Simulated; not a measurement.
**Nudged elastic band run: FH$_{4}$NOSeSi**

Input file:

```yaml
crystal:
  periodic: [false, false, false]
  atoms:
    - { symbol: "N", position_ang: [-0.394936, 0.364243, -1.413468] }
    - { symbol: Si, position_ang: [0.076443, -0.328881, 0.058033] }
    - { symbol: O, position_ang: [1.535439, -1.031953, -0.158481] }
    - { symbol: F, position_ang: [-1.089843, -1.375954, 0.395187] }
    - { symbol: Se, position_ang: [0.325524, 1.009495, 1.892913] }
    - { symbol: H, position_ang: [-1.366907, 0.372778, -1.681728] }
    - { symbol: H, position_ang: [0.121706, 1.121898, -1.832551] }
    - { symbol: H, position_ang: [2.01381, -1.299508, 0.632568] }
    - { symbol: H, position_ang: [-1.132834, 1.121583, 2.090327] }
basis:
  gaussian: { orbitals: def2-mTZVP }
hamiltonian:
  xc: pbe0
neb:
  order_check: false
  images: 7
  f_tol: 0.05
  max_iterations: 35
  final_atoms:
    - { symbol: "N", position_ang: [-0.55625042, 0.50429543, -1.22908969] }
    - { symbol: Si, position_ang: [0.08119158, -0.3122999, 0.10924344] }
    - { symbol: O, position_ang: [1.53754787, -1.00938451, -0.17742488] }
    - { symbol: F, position_ang: [-0.95701157, -1.48391608, 0.46439831] }
    - { symbol: Se, position_ang: [0.34976012, 1.09577739, 1.86329966] }
    - { symbol: H, position_ang: [-0.91118029, 0.00026522, -2.02913942] }
    - { symbol: H, position_ang: [-0.22979193, 1.42602122, -1.47455093] }
    - { symbol: H, position_ang: [1.87476996, -1.61794043, 0.48820633] }
    - { symbol: H, position_ang: [-1.10063333, 1.35088265, 1.96785717] }
  initial_path:
    images:
      - { positions_ang: [[-0.394936, 0.364243, -1.413468], [0.076443, -0.328881, 0.058033], [1.535439, -1.031953, -0.158481], [-1.089843, -1.375954, 0.395187], [0.325524, 1.009495, 1.892913], [-1.366907, 0.372778, -1.681728], [0.121706, 1.121898, -1.832551], [2.01381, -1.299508, 0.632568], [-1.132834, 1.121583, 2.090327]] }
      - { positions_ang: [[-0.40936352, 0.40676655, -1.38690192], [0.08154294, -0.33362314, 0.06648401], [1.55821869, -1.0159259, -0.18686801], [-1.03808843, -1.43400984, 0.40051078], [0.3001929, 1.0124273, 1.89301025], [-1.41358195, 0.39421957, -1.61597486], [0.1805491, 1.09209673, -1.83133082], [1.99857197, -1.34014447, 0.61130077], [-1.16963969, 1.17189419, 2.0325698]] }
      - { positions_ang: [[-0.42379105, 0.44929009, -1.36033584], [0.08664288, -0.33836529, 0.07493502], [1.58099839, -0.99989879, -0.21525503], [-0.98633387, -1.49206567, 0.40583456], [0.27486179, 1.01535961, 1.8931075], [-1.4602569, 0.41566115, -1.55022172], [0.23939219, 1.06229546, -1.83011063], [1.98333394, -1.38078093, 0.59003354], [-1.20644538, 1.22220538, 1.97481261]] }
      - { positions_ang: [[-0.43821857, 0.49181364, -1.33376976], [0.09174281, -0.34310743, 0.08338603], [1.60377808, -0.98387169, -0.24364204], [-0.9345793, -1.55012151, 0.41115834], [0.24953069, 1.01829191, 1.89320475], [-1.50693185, 0.43710272, -1.48446858], [0.29823529, 1.03249418, -1.82889045], [1.96809591, -1.4214174, 0.56876631], [-1.24325107, 1.27251657, 1.91705541]] }
      - { positions_ang: [[-0.45264609, 0.53433719, -1.30720368], [0.09684275, -0.34784957, 0.09183704], [1.62655778, -0.96784458, -0.27202906], [-0.88282473, -1.60817735, 0.41648212], [0.22419958, 1.02122421, 1.893302], [-1.5536068, 0.45854429, -1.41871544], [0.35707838, 1.00269291, -1.82767027], [1.95285788, -1.46205386, 0.54749907], [-1.28005676, 1.32282776, 1.85929821]] }
      - { positions_ang: [[-0.47854717, 0.52682675, -1.28767518], [0.09292996, -0.33896215, 0.09618864], [1.6043053, -0.97822956, -0.24837801], [-0.90137144, -1.57711203, 0.42846117], [0.25558972, 1.03986251, 1.88580142], [-1.39300017, 0.34397453, -1.57132144], [0.2103608, 1.10852499, -1.73939043], [1.9333359, -1.5010255, 0.53267589], [-1.2352009, 1.32984148, 1.88643795]] }
      - { positions_ang: [[-0.50444826, 0.51931631, -1.26814669], [0.08901716, -0.33007473, 0.10054024], [1.58205282, -0.98861454, -0.22472697], [-0.91991815, -1.54604671, 0.44044022], [0.28697985, 1.0585008, 1.87830083], [-1.23239354, 0.22940476, -1.72392743], [0.06364322, 1.21435706, -1.6511106], [1.91381392, -1.53999714, 0.5178527], [-1.19034504, 1.33685521, 1.91357769]] }
      - { positions_ang: [[-0.53034934, 0.51180587, -1.24861819], [0.08510437, -0.32118732, 0.10489184], [1.55980035, -0.99899953, -0.20107592], [-0.93846486, -1.51498139, 0.45241926], [0.31836999, 1.07713909, 1.87080025], [-1.07178692, 0.11483499, -1.87653343], [-0.08307435, 1.32018914, -1.56283076], [1.89429194, -1.57896878, 0.50302952], [-1.14548918, 1.34386893, 1.94071743]] }
      - { positions_ang: [[-0.55625042, 0.50429543, -1.22908969], [0.08119158, -0.3122999, 0.10924344], [1.53754787, -1.00938451, -0.17742488], [-0.95701157, -1.48391608, 0.46439831], [0.34976012, 1.09577739, 1.86329966], [-0.91118029, 0.00026522, -2.02913942], [-0.22979193, 1.42602122, -1.47455093], [1.87476996, -1.61794043, 0.48820633], [-1.10063333, 1.35088265, 1.96785717]] }
```

Command:

```bash
$ dft run input.yaml --threads 2 --pin off --max-ram 3072MiB --backend cpu --events-out ev --progress --plain --runs-dir out
```

Output, in part (warnings, iteration lines, the closing report on the highest movable image, with atoms numbered from 0):

```
NEB end point (image 0): max|allowed force component| = 1.519e-2 eV/Å (the criterion of neb.relax_end_points is 1.000e-2)
NEB end point (image 8): max|allowed force component| = 5.687e-3 eV/Å (the criterion of neb.relax_end_points is 1.000e-2)
NEB iter   1: max|band force component| = 4.972e0 eV/Å  barrier→ = 0.9486 eV  barrier← = 0.9737 eV  Δτ_max = 0.2000 Å  (244 SCF iters)
NEB iter   2: max|band force component| = 1.892e0 eV/Å  barrier→ = 0.3135 eV  barrier← = 0.3386 eV  Δτ_max = 0.2000 Å  (213 SCF iters)
NEB iter   3: max|band force component| = 2.783e0 eV/Å  barrier→ = 0.2076 eV  barrier← = 0.2327 eV  Δτ_max = 0.1008 Å  (213 SCF iters)
NEB iter   4: max|band force component| = 7.668e-1 eV/Å  barrier→ = 0.0480 eV  barrier← = 0.0730 eV  Δτ_max = 0.1826 Å  (213 SCF iters)
NEB iter   5: max|band force component| = 4.453e-1 eV/Å  barrier→ = 0.0191 eV  barrier← = 0.0442 eV  CI = image 5  Δτ_max = 0.1632 Å  (214 SCF iters)
NEB iter   6: max|band force component| = 1.808e-1 eV/Å  barrier→ = 0.0058 eV  barrier← = 0.0308 eV  CI = image 2  Δτ_max = 0.0921 Å  (211 SCF iters)
NEB iter   7: max|band force component| = 1.175e-1 eV/Å  barrier→ = 0.0036 eV  barrier← = 0.0286 eV  CI = image 2  Δτ_max = 0.0439 Å  (213 SCF iters)
NEB iter   8: max|band force component| = 1.202e-1 eV/Å  barrier→ = 0.0002 eV  barrier← = 0.0253 eV  CI = image 1  Δτ_max = 0.0219 Å  (211 SCF iters)
NEB iter   9: max|band force component| = 6.167e-2 eV/Å  barrier→ = -0.0002 eV  barrier← = 0.0249 eV  CI = image 1  Δτ_max = 0.0220 Å  (208 SCF iters)
NEB iter  10: max|band force component| = 6.700e-2 eV/Å  barrier→ = -0.0002 eV  barrier← = 0.0248 eV  CI = image 1  Δτ_max = 0.0110 Å  (190 SCF iters)
NEB iter  11: max|band force component| = 3.644e-2 eV/Å  barrier→ = -0.0003 eV  barrier← = 0.0248 eV  CI = image 1  Δτ_max = 0.0000 Å  (372 SCF iters)
Total energy: -79536.07686922 eV, -2922.8969134546 hartree
Atom 0 at    -0.400170     0.385741    -1.389453 Å, force     0.003005     0.003632     0.012655 eV/Å
Atom 1 at     0.083183    -0.336547     0.062583 Å, force    -0.013528     0.004172    -0.007790 eV/Å
Atom 2 at     1.541163    -1.041290    -0.156256 Å, force     0.002832     0.002444     0.001151 eV/Å
Atom 3 at    -1.073855    -1.401391     0.376646 Å, force     0.002411    -0.002832     0.001665 eV/Å
Atom 4 at     0.331801     0.991840     1.901870 Å, force     0.006852     0.003268     0.000279 eV/Å
Atom 5 at    -1.353947     0.308829    -1.706976 Å, force     0.005655    -0.000588    -0.002885 eV/Å
Atom 6 at     0.071813     1.188218    -1.775385 Å, force    -0.004608    -0.001999    -0.003555 eV/Å
Atom 7 at     2.012282    -1.334948     0.629796 Å, force    -0.002730    -0.003289     0.001845 eV/Å
Atom 8 at    -1.123869     1.193249     2.039975 Å, force     0.000112    -0.004808    -0.003365 eV/Å
Dipole moment:    -0.055224     0.273982    -0.106086 e Å
```

The run converged. The highest image is an end point: on this band no image between the ends rises above it.

Final band (atoms are numbered from 1 in the order of the input):

```
image  path coordinate (Å)  energy (eV)  height of N1 over the plane of its neighbours (Å)
    0                 0.00        0.000                                               0.17
    1                 0.16        0.000                                               0.15
    2                 0.31       -0.001                                               0.13
    3                 0.46       -0.003                                               0.06
    4                 0.61       -0.008                                              -0.04
    5                 0.76       -0.015                                              -0.12
    6                 0.91       -0.020                                              -0.16
    7                 1.06       -0.024                                              -0.16
    8                 1.21       -0.025                                              -0.17
```

Run time: 5.4 min on 2 threads of AMD EPYC 7R43 64-Core Processor (Zen 3), on a shared host, peak memory 0.36 GiB.
